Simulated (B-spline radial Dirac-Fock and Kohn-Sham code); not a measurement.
**Electron momentum distribution of Md⁹⁵⁺: Compton profiles**

System: mendelevium as Md⁹⁵⁺, [He] 2s2 2p2.

The computed values come from a radial B-spline solver: the impulse approximation on configuration-average Dirac-Fock orbitals. pz is in atomic units of momentum; subshell profiles are per electron, for a selection of subshells; open shells are spread over both j values by their weights.

```
 pz   J total   J 2s1/2   J 2p1/2   J 2p3/2
  0   0.08157    0.0222    0.0105    0.0131
1.4   0.08138    0.0222    0.0105    0.0131
1.6   0.08132    0.0221    0.0105    0.0131
1.8   0.08126    0.0221    0.0105    0.0131
  2   0.08119    0.0221    0.0105    0.0131
2.5   0.08097    0.0220    0.0105    0.0131
  3   0.08071    0.0218    0.0105    0.0131
  4   0.08005    0.0215    0.0105    0.0130
  5   0.07921    0.0211    0.0105    0.0130
  7   0.07704    0.0201    0.0105    0.0130
 10   0.07269    0.0181    0.0105    0.0129
 15   0.06340    0.0140    0.0102    0.0123
 20   0.05307   0.00994   0.00969    0.0113
 30   0.03468   0.00400   0.00787   0.00813
 40   0.02255   0.00140   0.00566   0.00498
 60   0.01148  0.000552   0.00243   0.00150
100  0.004438  0.000410  0.000437  0.000145
```

J(0) = 0.08157. The 2s1/2 subshell gives the largest part, 55 %.

Mean momentum ⟨p⟩ by subshell (a.u.): 1s1/2 136, 2s1/2 49.6, 2p1/2 63.3, 2p3/2 48.0.
